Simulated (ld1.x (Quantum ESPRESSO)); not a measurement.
## Sr: ultrasoft pseudisation with PBEsol, scalar-relativistic reference atom.

```json
{"Element": "Sr", "Generator": "ld1.x (Quantum ESPRESSO) 7.5", "Type": "ultrasoft", "Functional": "PBEsol", "Relativity": "scalar-relativistic", "Frozen core": "[Ar] 3d10", "Valence charge": "10", "Reference configuration": "4s2 4p6 4d0 5s1.75 5p0 (charge +0.25)", "Partial waves": "4s (bound): rcut 1.80, rcutus 2.35 bohr; 5s (bound): rcut 1.80, rcutus 2.35 bohr; 4p (bound): rcut 2.15, rcutus 2.90 bohr; 5p (bound, empty): rcut 2.15, rcutus 2.90 bohr; 4d (bound, empty): rcut 2.60, rcutus 2.90 bohr; 4d channel at 0.2 Ry: rcut 2.60, rcutus 2.90 bohr", "Local potential": "all-electron potential smoothed inside 2.10 bohr (lloc = -1)", "Core correction": "Bessel-smoothed model core inside 1.50 bohr", "Augmentation charge": "PSQ, inside the norm-conserving radii"}
```

All-electron outer shells of the reference configuration (PBEsol, scalar-relativistic, ld1.x):

```csv
shell,level (eV),outermost node (bohr),outermost maximum (bohr)
3p,-257.37,0.19,0.43
3d,-129.49,–,0.38
4s,-42.34,0.59,1.19
4p,-24.26,0.61,1.33
5s,-4.68,1.65,3.62
4d,-2.56,0.65,2.09
5p,-2.24,1.95,4.65
```

Results:

* Configuration tests: test run stopped at test 2 of 7 (negative rho)
* Lowest eigenvalue of the overlap operator: -1.03 (p channel); it is negative, so in a basis up to 400 Ry S is not positive definite and the file is unfit for use
* Density cutoff estimated by the generator: 86 Ry

The ghost test of this file was not conclusive. Its overlap operator is not positive definite in a basis up to 400 Ry (lowest eigenvalue p -1.03), so the file is unfit for use: the generalised eigenproblem breaks down once the basis is large enough, and its test numbers describe a broken file.

Generation and tests took about 4.1 s on one core of a shared server CPU.
